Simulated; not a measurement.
All-electron atom: neutral germanium in [Ar] 3d10 4s1 4p2 5s1 (not the ground configuration). Method: Dirac Kohn-Sham, LDA (Slater exchange, VWN5 correlation), spin-unpolarised, spherical densities, point nucleus; open shells are shared between the two j in proportion to 2j + 1; computed with a radial shooting solver on a logarithmic mesh with Libxc functionals.

X-ray form factor f0, the Fourier transform of the density (f0(0) = 32):

sin(theta)/lambda (1/angstrom)  f0 (electrons)
0.05                                    30.868
0.1                                     29.034
0.15                                    27.280
0.2                                     25.507
0.25                                    23.771
0.3                                     22.108
0.4                                     18.999
0.5                                     16.190
0.6                                     13.758
0.8                                     10.177
1                                        8.059
1.25                                     6.629
1.5                                      5.772
2                                        4.434

The calculation behind this needed 0.14 s (wall time) on one thread (processor not recorded).
